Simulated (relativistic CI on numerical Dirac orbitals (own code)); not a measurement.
Calculated levels, Mt LV

Method of calculation: Dirac-Coulomb-Breit CI, orbitals from a KLI potential per configuration, model QED, unscaled Slater integrals (own radial code, finite nucleus).

Configuration list (outside the closed core [Ar] 3d10): 4s²4p⁶4d¹⁰4f⁹, 4s²4p⁶4d⁹4f¹⁰, 4s²4p⁵4d¹⁰4f¹⁰, 4s²4p⁶4d¹⁰4f⁷5s², 4s4p⁶4d¹⁰4f¹⁰, 4p⁶4d¹⁰4f¹¹, 4p⁶4d¹⁰4f¹⁰5s, 4p⁶4d¹⁰4f⁹5s². Levels of other configurations are missing.

The lowest level is 4s²4p⁶4d¹⁰4f⁹ ⁴I°15/2, with 39 % of that term; Hund's rules for 4s²4p⁶4d¹⁰4f⁹ give ⁶H° with J = 15/2, of which the calculation keeps J, while another term leads.

```tsv
No.	Configuration	Term	J	E (eV)	%	Next component (%)	jj configuration (%)
1	4s²4p⁶4d¹⁰4f⁹	⁴I°	15/2	0.0000	39	27 ⁶H°	4f7/2^3 (97)
2	4s²4p⁶4d¹⁰4f⁹	⁴F°	9/2	5.2050	34	24 ²G°	4f7/2^3 (97)
3	4s²4p⁶4d¹⁰4f⁹	⁴G°	11/2	7.3660	39	23 ²H°	4f7/2^3 (95)
4	4s²4p⁶4d¹⁰4f⁹	²P°	3/2	9.5756	28	24 ⁴D°	4f7/2^3 (98)
5	4s²4p⁶4d¹⁰4f⁹	²D°	5/2	16.3970	29	23 ²F°	4f7/2^3 (93)
6	4s²4p⁶4d¹⁰4f⁹	²F°	7/2	19.7288	31	22 ⁴D°	4f7/2^3 (87)
7	4s²4p⁶4d¹⁰4f⁹	⁶H°	13/2	31.1875	51	33 ⁴I°	4f5/2^5 4f7/2^4 (96)
8	4s²4p⁶4d¹⁰4f⁹	⁶H°	15/2	32.3494	41	23 ²L°	4f5/2^5 4f7/2^4 (95)
9	4s²4p⁶4d¹⁰4f⁹	⁶F°	11/2	34.8970	38	30 ⁴G°	4f5/2^5 4f7/2^4 (95)
10	4s²4p⁶4d¹⁰4f⁹	⁴F°	7/2	35.6626	34	25 ⁴G°	4f5/2^5 4f7/2^4 (98)
11	4s²4p⁶4d¹⁰4f⁹	⁶F°	9/2	36.2590	26	24 ⁴G°	4f5/2^5 4f7/2^4 (96)
12	4s²4p⁶4d¹⁰4f⁹	⁴K°	17/2	36.7743	46	24 ⁴L°	4f5/2^5 4f7/2^4 (100)
13	4s²4p⁶4d¹⁰4f⁹	⁴M°	21/2	37.4181	52	40 ²N°	4f5/2^5 4f7/2^4 (99)
14	4s²4p⁶4d¹⁰4f⁹	⁴L°	19/2	37.8646	48	29 ²M°	4f5/2^5 4f7/2^4 (99)
15	4s²4p⁶4d¹⁰4f⁹	⁴D°	1/2	38.5365	53	21 ⁶F°	4f5/2^5 4f7/2^4 (98)
16	4s²4p⁶4d¹⁰4f⁹	⁴D°	5/2	39.4256	43	24 ⁶F°	4f5/2^5 4f7/2^4 (96)
17	4s²4p⁶4d¹⁰4f⁹	⁴H°	13/2	41.4847	33	24 ²I°	4f5/2^5 4f7/2^4 (98)
18	4s²4p⁶4d¹⁰4f⁹	²I°	11/2	42.1672	25	24 ⁴G°	4f5/2^5 4f7/2^4 (94)
19	4s²4p⁶4d¹⁰4f⁹	²H°	9/2	42.5998	26	22 ⁴F°	4f5/2^5 4f7/2^4 (94)
20	4s²4p⁶4d¹⁰4f⁹	⁴G°	5/2	43.7639	26	19 ⁴P°	4f5/2^5 4f7/2^4 (94)
21	4s²4p⁶4d¹⁰4f⁹	²K°	15/2	44.0730	43	21 ⁴I°	4f5/2^5 4f7/2^4 (98)
22	4s²4p⁶4d¹⁰4f⁹	⁴P°	3/2	44.3397	31	22 ⁴F°	4f5/2^5 4f7/2^4 (98)
23	4s²4p⁶4d¹⁰4f⁹	²H°	9/2	45.4137	38	31 ²G°	4f5/2^5 4f7/2^4 (98)
24	4s²4p⁶4d¹⁰4f⁹	²F°	7/2	45.6215	33	15 ⁴D°	4f5/2^5 4f7/2^4 (92)
25	4s²4p⁶4d¹⁰4f⁹	²D°	3/2	46.6395	38	25 ⁴F°	4f5/2^5 4f7/2^4 (96)
26	4s²4p⁶4d¹⁰4f⁹	²F°	5/2	46.7273	34	22 ²D°	4f5/2^5 4f7/2^4 (97)
27	4s²4p⁶4d¹⁰4f⁹	⁴G°	7/2	47.8227	27	15 ²F°	4f5/2^5 4f7/2^4 (94)
28	4s²4p⁶4d¹⁰4f⁹	²H°	11/2	48.2179	37	18 ⁴I°	4f5/2^5 4f7/2^4 (94)
29	4s²4p⁶4d¹⁰4f⁹	²I°	13/2	49.0626	42	17 ²K°	4f5/2^5 4f7/2^4 (97)
30	4s²4p⁶4d¹⁰4f⁹	²L°	17/2	52.8857	44	23 ⁴K°	4f5/2^5 4f7/2^4 (92)
```

Energies count from the lowest computed level; ° marks odd parity. Filled j subshells are mostly left out of the jj labels.

The mean weight of the leading LS term, summed over parents, in these 30 levels is 37 %, and that of the leading jj configuration (from the same eigenvectors) 96 %, so jj coupling describes them better and the LS labels are nominal.

At this charge energies of transitions that change n are usually good to better than 1 %, and those within a shell (Δn = 0) to a few per cent.

LS names give the leading component of a level, which can be under half, so a name can repeat, a term be missing and a line seem to break the LS rules.

Time and hardware: the run behind this took 1.7 s (wall time) on one thread (processor not recorded).
